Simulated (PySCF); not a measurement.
# Computed vibrations of [Pb(Cp)]+

[Pb(Cp)]+ (singlet). PySCF 2.14.0, RKS PBE0, Pb def2-SVP with ECP60, C def2-SVP, H def2-SVP; non-relativistic Hamiltonian with scalar-relativistic core potentials where named; density fitting; no spin-orbit coupling. Central differences of gradients.

```xyz
11

Pb    0.0000    0.0000   -0.5406
C     1.2136    0.0000    1.7244
C     0.3750    1.1542    1.7244
C    -0.9818    0.7133    1.7244
C    -0.9818   -0.7133    1.7244
C     0.3750   -1.1542    1.7244
H     2.3033    0.0000    1.7784
H     0.7118    2.1906    1.7784
H    -1.8634    1.3539    1.7784
H    -1.8634   -1.3538    1.7784
H     0.7118   -2.1906    1.7784
```

Run from Python with OMP_NUM_THREADS=2. Where DIIS fails, smearing, a level shift and second-order steps follow.
It took 56 s on 2 threads of Arm Neoverse V2, on a shared host.

(1) What are the harmonic wavenumbers and infrared intensities?

(2) Is this a minimum?

## Answers

(1) Modes are labelled in C5v; negative numbers are unstable modes, those under 60 cm⁻¹ near the noise; a finer grid moves soft modes by up to 10 cm⁻¹.
```
cm⁻¹  km/mol  symmetry
 254     0.8        e1
 254     0.8        e1
 285    10.5        a1
 601     0.0        e2
 601     0.0        e2
 842   157.1        a1
 844     0.0        e2
 844     0.0        e2
 859     0.1        e1
 859     0.1        e1
 942     0.0        e2
 942     0.0        e2
1028    13.0        e1
1028    13.0        e1
1076     0.0        e2
1076     0.0        e2
1148    16.8        a1
1277     0.0        a2
1410     0.0        e2
1410     0.0        e2
1468    24.7        e1
1468    24.7        e1
3256     0.0        e2
3256     0.0        e2
3268    34.2        e1
3268    34.2        e1
3276     0.1        a1
```

(2) Yes. Ideal gas at 298.15 K and 1 bar: S = 312.2 J/(mol K), Cp = 88.1 J/(mol K), H − H(0 K) = 16.0 kJ/mol (rigid rotor, harmonic modes, spin degeneracy alone).
